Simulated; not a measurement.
A set of 12 reactions (carbene extrusion), with CCSD(T)/CBS values in kJ/mol:

| reaction | ΔE |
| --- | --- |
| `CCC(C)CS` → `[CH2]` (triplet) + `CCC(C)S` | 432.9 |
| `CCCl` → `CCl` + `[CH2]` (triplet) | 444.7 |
| `[CH3][GeH]([OH])[TeH]` → `[CH2]` (triplet) + `[OH][GeH2][TeH]` | 482.7 |
| `FCC1CC1` → `FC1CC1` + `[CH2]` (triplet) | 449.2 |
| `C[O][Ga]([CH3])[SH]` → `[CH2]` (triplet) + `C[O][GaH][SH]` | 476.9 |
| `[CH3][Al]([NH2])[OH]` → `[CH2]` (triplet) + `[NH2][AlH][OH]` | 479.6 |
| `CB[SiH2]C` → `CB[SiH3]` + `[CH2]` (triplet) | 473.3 |
| `C[O][SnH]([CH3])[NH2]` → `[CH2]` (triplet) + `[CH3][SnH]([NH2])[OH]` | 375.8 |
| `CCC(C)(C)S` → `[CH2]` (triplet) + `CC(C)(C)S` | 433.9 |
| `C[SiH2][SiH](C)Cl` → `C[SiH2][SiH2]Cl` + `[CH2]` (triplet) | 484.1 |
| `C[O][Sn][CH3]` → `[CH2]` (triplet) + `[CH3][Sn][OH]` | 377.7 |
| `C[N](C)[GeH3]` → `[CH2]` (triplet) + `C[NH][GeH3]` | 409.5 |

Isolated molecules relaxed with PBE0-D4/def2-TZVP; ΔE leaves out vibrations. CBS: MP2 limit from def2 TZ/QZ plus the TZ coupled-cluster correction, frozen cores. This one scheme is used for every species. Functionals use def2-TZVPP. B3LYP here is the variant with VWN-RPA as its local correlation; programs differ in this. Triplets are unrestricted, without spin–orbit coupling. def2 core potentials past Kr. For Ga, Ge, Sn, Te outer-core shells are correlated without core-valence functions, which leaves a few kJ/mol of doubt a bond. Scalar relativity is left out up to krypton. Each species was taken in one conformer, which may not be the lowest.

Problem. Give the mean, mean absolute and largest difference (level minus CCSD(T)/CBS, kJ/mol) for: PBE-D4, r2SCAN-D4, B3LYP-D4, ωB97X-V, ωB97M-V, B2PLYP, PBE0, B3LYP, HF/def2-TZVPP, SCS-MP2/def2-TZVPP, HF/def2-QZVPP, SCS-MP2/def2-QZVPP, HF/CBS(def2), CCSD/CBS(def2). (Best estimate.)

Solution. The program gave:
```csv
level,mean,mean absolute,largest
PBE-D4,5.3,5.3,11.0
r2SCAN-D4,-22.9,22.9,-26.8
B3LYP-D4,-7.8,7.9,-12.6
ωB97X-V,9.4,9.4,15.0
ωB97M-V,1.6,2.5,3.9
B2PLYP,-10.6,10.6,-13.8
PBE0,-9.4,9.4,-13.4
B3LYP,-18.6,18.6,-23.9
HF/def2-TZVPP,-149.8,149.8,-155.3
SCS-MP2/def2-TZVPP,1.7,1.9,3.9
HF/def2-QZVPP,-149.9,149.9,-156.0
SCS-MP2/def2-QZVPP,9.4,9.4,11.7
HF/CBS(def2),-149.9,149.9,-156.1
CCSD/CBS(def2),-11.5,11.5,-12.2
```

The largest T1 diagnostic in the set is 0.017, for `C[O][Sn][CH3]` (customary mark 0.02).

CCSD(T)/CBS is a level of theory with its own doubt, and the functionals carry their triple-zeta basis error, so these figures describe this set and don't rank the functionals.

Wall-clock times of runs on species here (3 to 18 atoms): PBE-D4/def2-TZVPP single point (25 runs), 0.5 to 16 s each on 2 to 4 threads, plus one NVIDIA H100 GPU for 5 of the runs; wB97X-V/def2-TZVPP single point (25 runs), 0.96 to 23 s each on 2 to 4 threads, plus one NVIDIA H100 GPU for 5 of the runs; MP2/def2-QZVPP single point (18 runs), 3.1 to 52 s each on 2 to 4 threads, plus one NVIDIA H100 GPU for 4 of the runs; PBE0-D4/def2-TZVP vibrational analysis (18 runs), 1.9 s to 7.8 min each on 2 to 4 threads, plus one NVIDIA H100 GPU for 2 of the runs. They ran on various AMD EPYC, Arm Neoverse and Intel Xeon processors (where recorded). Some hosts and some GPUs were shared, so the times are rough. The program was a development build.
